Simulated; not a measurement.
Program: an electronic-structure code.

The input (input.yaml):

```yaml
crystal:
  periodic: [false, false, false]
  atoms:
    - { symbol: Si, position_ang: [0.170748, -0.264881, 0.17347] }
    - { symbol: H, position_ang: [0.265273, -0.332677, 1.629679] }
    - { symbol: Si, position_ang: [2.321408, 0.238416, -0.85632] }
    - { symbol: H, position_ang: [3.438522, -0.66221, -0.358562] }
    - { symbol: H, position_ang: [2.228333, 0.257726, -2.46629] }
    - { symbol: H, position_ang: [2.542585, 1.679509, -0.385331] }
    - { symbol: Cl, position_ang: [-1.035301, 1.640581, 0.038486] }
    - { symbol: Si, position_ang: [-1.352353, -1.854729, -0.793965] }
    - { symbol: H, position_ang: [-2.755672, -1.831318, -0.200992] }
    - { symbol: H, position_ang: [-1.501798, -1.472603, -2.252497] }
    - { symbol: H, position_ang: [-0.664856, -3.248846, -0.675178] }
basis:
  gaussian: { orbitals: "6-31G" }
hamiltonian:
  xc: b3lyp
  dispersion: d4
md:
  timestep: 0.5
  n_steps: 25
  ensemble: nvt_nose_hoover
  temperature: 300.0
  initial_velocities: maxwell_boltzmann
  seed: 576157
  masses: [{ species: Si, mass: 0.0 }]
```

Command:

```bash
$ dft run input.yaml --threads 1 --pin off --max-ram 2048MiB --backend cpu --events-out ev --progress --plain --runs-dir out
```

What does the program answer?

The input was rejected before any iteration.

```
Error: invalid value for `md.masses[].mass`: must be finite and > 0; got 0 u
```

The B3LYP-D4/6-31G dynamics run behind this (11 atoms in its input) lasted 0.03 s of wall time on one thread of Arm Neoverse N1. The host was shared with other jobs. The program was a development build.
